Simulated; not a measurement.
A geometry optimisation was started from the structure below. C2H9FSi2 (intended: SMILES C[C@@H]([SiH3])[SiH2]F), every atom displaced at random, sigma 0.10 A.

```xyz
14

C      0.1462     1.4086    -0.3342
C     -0.0570     0.1152    -0.6981
Si     1.4283    -0.7864     0.2918
Si    -1.5215    -0.4925     0.1462
F     -1.7432    -0.2067     1.8377
H      0.2156     1.7969     0.8129
H      1.0886     1.9125    -0.7225
H     -0.6484     2.0168    -0.9549
H      0.2058    -0.2688    -1.7130
H      1.3077    -2.4013     0.0676
H      1.0352    -0.5049     1.9826
H      2.8383    -0.6224    -0.0171
H     -2.4474    -0.0213    -0.6285
H     -1.8484    -1.9456    -0.0707
```
Charge 0, spin multiplicity 1.

Level of theory: B3LYP (VWN5)/def2-TZVP, restricted.

After 14 energy evaluations the energy has fallen by 80.3 kcal/mol and the intended bonds are there. Against the start: Newly counted as bonds: Si3–H11 (1.76 → 1.48 Å). The end point (C1): minimum.

Final geometry:
Bond lengths (Å): C1–C2 1.548, C1–H6 1.092, C1–H7 1.093, C1–H8 1.093, C2–Si3 1.892, C2–Si4 1.867, C2–H9 1.101, Si3–H10 1.484, Si3–H11 1.482, Si3–H12 1.485, Si4–F5 1.612, Si4–H13 1.482, Si4–H14 1.480; angles (°): C2–C1–H6 111.3, C2–C1–H7 111.5, C2–C1–H8 111.6, H6–C1–H7 107.4, H6–C1–H8 107.4, H7–C1–H8 107.4, C1–C2–Si3 111.6, C1–C2–Si4 112.5, C1–C2–H9 109.1, Si3–C2–Si4 114.0, Si3–C2–H9 105.0, Si4–C2–H9 104.0, C2–Si3–H10 110.7, C2–Si3–H11 110.7, C2–Si3–H12 109.3, H10–Si3–H11 109.0, H10–Si3–H12 108.7, H11–Si3–H12 108.4, C2–Si4–F5 109.8, C2–Si4–H13 110.9, C2–Si4–H14 111.5, F5–Si4–H13 106.7, F5–Si4–H14 107.5, H13–Si4–H14 110.2.

Bonds are judged by distance (1.2 times the sum of covalent radii, 1.32 for bridging hydrogen, 1.5 where pieces are held stiffly; atoms across a flat four-ring of two O, N, S or halogen bridges, and doubly bridged s-block atoms, are not joined).
